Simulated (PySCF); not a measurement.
Computed structure and properties of Dy(CN)3

System: Dy(CN)3 (singlet in the valence; each metal's 4f electrons, 9 of them, lie in its core potential, out of spins and levels); start: template (D3h). Method: PySCF 2.14.0, RKS PBE0, Dy lcecp-1-SVP with ECP55, C def2-SVP, N def2-SVP; non-relativistic Hamiltonian with scalar-relativistic core potentials where named; density fitting; no spin-orbit coupling.

Input of the relaxation:

```python
mol = gto.M(atom='''
Dy    -0.00000     0.00000    -0.00000
C      2.43910     0.00003    -0.00000
N      3.60913     0.00004    -0.00000
C     -1.21957     2.11231     0.00000
N     -1.80460     3.12558     0.00000
C     -1.21953    -2.11234    -0.00000
N     -1.80453    -3.12562    -0.00000''',
    basis={'Dy': 'lcecp-1-SVP', 'C': 'def2-SVP', 'N': 'def2-SVP'},
    ecp={'Dy': 'lcecp-1-SVP'},
    charge=0, spin=0)
mf = dft.RKS(mol, xc='PBE0')
mf.grids.atom_grid = (50, 194)  # f atoms: unpruned, at least (60, 302)
mf = mf.density_fit()  # fitting sets: Dy AutoAux, C def2-universal-JKFIT, N def2-universal-JKFIT
mf.conv_tol = 1e-08; mf.max_cycle = 55
mf.kernel(dm0)  # dm0: converged density of the start geometry
# quasi-Newton relaxation in Cartesian coordinates to a largest gradient under 0.00045 Eh/bohr, steps kept in the point group
```

Run from Python with OMP_NUM_THREADS=2; the lines above give its settings. Where DIIS fails, smearing, a level shift and second-order steps follow.
It took 24 s on 2 threads of Arm Neoverse V2 (shared host), from the converged density of the start.

Course of the relaxation:

```json
{"step": "0", "energy above end (eV)": "0.1447", "largest force component within the symmetry (eV/Å)": "0.502"}
{"step": "1", "energy above end (eV)": "0.0453", "largest force component within the symmetry (eV/Å)": "0.695"}
{"step": "2", "energy above end (eV)": "0.0100", "largest force component within the symmetry (eV/Å)": "0.896"}
{"step": "3", "energy above end (eV)": "0.0008", "largest force component within the symmetry (eV/Å)": "0.243"}
{"step": "4", "energy above end (eV)": "0.0000", "largest force component within the symmetry (eV/Å)": "0.024"}
{"step": "5", "energy above end (eV)": "0.0000", "largest force component within the symmetry (eV/Å)": "0.003"}
```

Relaxed geometry (D3h):

```xyz
7

Dy    0.0000    0.0000    0.0000
C     2.3455    0.0000    0.0000
N     3.5119    0.0000    0.0000
C    -1.1727    2.0312    0.0000
N    -1.7560    3.0414    0.0000
C    -1.1727   -2.0312    0.0000
N    -1.7559   -3.0414    0.0000
```

| contact | Å |
| --- | --- |
| Dy1–C2 (CN) | 2.345 |
| Dy1–C4 (CN) | 2.345 |
| Dy1–C6 (CN) | 2.345 |

On the finer grid (75, 302):

The HOMO is -9.86 eV and the LUMO is -3.74 eV. The dipole about the centre of mass is 0.00 D and the set of Mulliken populations of Dy1 outside the core potential is s 2.30, p 6.24, d 1.01, f 0.03. The D3(BJ) dispersion energy (not in the energies) is -0.157 eV.

```json
{"atom": "Dy1", "Mulliken (e)": "1.42", "Löwdin (e)": "0.86", "spin (e)": "0.00"}
{"atom": "C2", "Mulliken (e)": "-0.38", "Löwdin (e)": "-0.27", "spin (e)": "0.00"}
{"atom": "N3", "Mulliken (e)": "-0.09", "Löwdin (e)": "-0.01", "spin (e)": "0.00"}
{"atom": "C4", "Mulliken (e)": "-0.38", "Löwdin (e)": "-0.27", "spin (e)": "0.00"}
{"atom": "N5", "Mulliken (e)": "-0.09", "Löwdin (e)": "-0.01", "spin (e)": "0.00"}
{"atom": "C6", "Mulliken (e)": "-0.38", "Löwdin (e)": "-0.27", "spin (e)": "0.00"}
{"atom": "N7", "Mulliken (e)": "-0.09", "Löwdin (e)": "-0.01", "spin (e)": "0.00"}
```

The 4f levels lie in the core potential and are missing. Their spin isn't counted.

On the grid (50, 194), as all that follows. Harmonic modes: a minimum within the noise of the softest modes; lowest -10 cm⁻¹ (negative: unstable), highest 2287 cm⁻¹, zero-point energy 0.558 eV.

Taking off one CN (charge -1, singlet; the rest: singlet) in vacuum, both parts rigid, costs 8.95 eV; the small basis without counterpoise inflates it. Most of it is the attraction of opposite charges; other ways to part are cheaper, and one spin state was tried for the rest.

Rigid scan of CN along the line from its metal:

distance to C2 (Å), energy (eV) and a bar:
```
     2.05      0.717 #######
     2.15      0.281 ###
     2.25      0.062 #
     2.35      0.000 
     2.45      0.049 
     2.55      0.175 ##
     2.75      0.567 #####
     3.05      1.294 ############
     3.45      2.250 #####################
     3.95      3.234 ##############################
```

One start shape was tried, so this needn't be the lowest isomer.

An lcecp potential fixes the number of 4f electrons, so in runs with it no electron can move into or out of that shell.
